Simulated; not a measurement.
Reactions of ClH₂NSi, SMILES `N[Si]Cl`.

Gas-phase electronic energies from the program, PBE0-D4/def2-TZVP geometries. CCSD(T)/CBS is the MP2 limit (def2-TZVPP, def2-QZVPP) plus CCSD(T) − MP2 in def2-TZVPP, frozen cores. Small cases extrapolate CCSD(T) itself. DFT in def2-TZVPP. Open shells (•) are unrestricted, without spin–orbit coupling. Spin–orbit coupling would lower the free atoms: a little for Cl, Si. Bonds to Br are less sure, by a few kJ/mol each and by 10 to 20 or more in all where they break to atoms, as the def2 sets lack core-valence functions. Scalar relativity is left out up to krypton. Each species was taken in one conformer, which may not be the lowest.

| reaction | CCSD(T)/CBS(def2) (kJ/mol) |
| --- | --- |
| `N[Si]Cl` + HCl → `Cl[Si]Cl` + NH₃ | -15 |
| `N[Si]Cl` + HBr → `Cl[Si]Br` + NH₃ | ? |
| `N[Si]Cl` + CH₃SH → `CS[Si]Cl` + NH₃ | 9 |
| `N[Si]Cl` + `[SiH3]N[SiH3]` → `N[Si]N([SiH3])[SiH3]` + HCl | ? |
| `N[Si]Cl` → Cl• + 2 H• + N• + Si• | 1655 |
| `N[Si]Cl` + `F[Si]N([SiH3])[SiH3]` → `N[Si]N([SiH3])[SiH3]` + `F[Si]Cl` | 23 |

(1) Fill in the missing values. (Estimate.)

Largest T1 diagnostic: 0.014, for `CS[Si]Cl`.

Extrapolated directly: `N[Si]Cl` + HCl → `Cl[Si]Cl` + NH₃; `N[Si]Cl` + CH₃SH → `CS[Si]Cl` + NH₃; `N[Si]Cl` → Cl• + 2 H• + N• + Si•.

Results:

(1) The calculation gave: `N[Si]Cl` + HBr → `Cl[Si]Br` + NH₃: -14.4 kJ/mol; `N[Si]Cl` + `[SiH3]N[SiH3]` → `N[Si]N([SiH3])[SiH3]` + HCl: +38.9 kJ/mol.

Wall times of runs on species here (2 to 13 atoms): PBE0-D4/def2-TZVPP single point (12 runs), 0.2 to 4.9 s each on 2 to 4 threads; MP2/def2-QZVPP single point (2 runs), 27 to 40 s each on 4 threads. They ran on various AMD EPYC, Arm Neoverse and Intel Xeon processors (where recorded). Some hosts were shared with other jobs. The program was a development build.
